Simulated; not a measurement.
Values are calculated unless marked as measured or tabulated.
Species: Ds3+. Configuration: [Rn] 5f14 6d6 7s1 (not the ground configuration). Level of theory: non-relativistic Kohn-Sham, PBE, spin-polarised, spherical densities, point nucleus; open shells are filled with parallel spins first (spin-orbit coupling, left out, can overturn this in heavy ions); relativity is left out, which matters for an element this heavy (a radial shooting solver on a logarithmic mesh with Libxc functionals). Some entries of the table are withheld. Estimate them.

orbital  occ.  eigenvalue (eV)  <1/r> (bohr^-1)
1s up       1        -145625.0            109.4
1s down     1        -145624.9            109.4
2s up       1        -26221.45            26.15
2s down     1        -26221.25            26.15
2p up       3        -25520.13            26.20
2p down     3        -25519.97            26.20
3s up       1        -7041.400            10.46
3s down     1        -7041.315            10.46
3p up       3        -6684.449            10.44
3p down     3        -6684.370            10.44
3d up       5        -6017.116            10.41
3d down     5        -6016.990            10.41
4s up       1        -1984.906            4.909
4s down     1        -1984.784            4.909
4p up       3        -1809.773            4.843
4p down     3        -1809.642            4.843
4d up       5        -1480.570            4.719
4d down     5        -1480.410            4.719
4f up       7        -1016.837            4.538
4f down     7        -1016.685            4.538
5s up       1        -498.6330            2.410
5s down     1        -498.3502            2.410
5p up       3        -422.7300            2.327
5p down     3        -422.4475            2.327
5d up       5        -285.1249            2.149
5d down     5        -284.8162            2.150
5f up       7        -110.7067            1.799
5f down     7        -110.1944            1.804
6s up       1        -104.4440              (1)
6s down     1        -102.1581              (2)
6p up       3              (3)           0.9861
6p down     3              (4)           0.9948
6d up       5         -41.6721              (5)
6d down     1         -38.6918              (6)
7s up       1         -28.7569           0.4613
7s down     0         -26.5623           0.4514

Answer. 
(1) 6s up <1/r> (bohr^-1): 1.077
(2) 6s down <1/r> (bohr^-1): 1.086
(3) 6p up eigenvalue (eV): -79.9636
(4) 6p down eigenvalue (eV): -77.3951
(5) 6d up <1/r> (bohr^-1): 0.7761
(6) 6d down <1/r> (bohr^-1): 0.7789

Time and hardware: the run behind this took 0.33 s of wall time on one thread (processor not recorded).
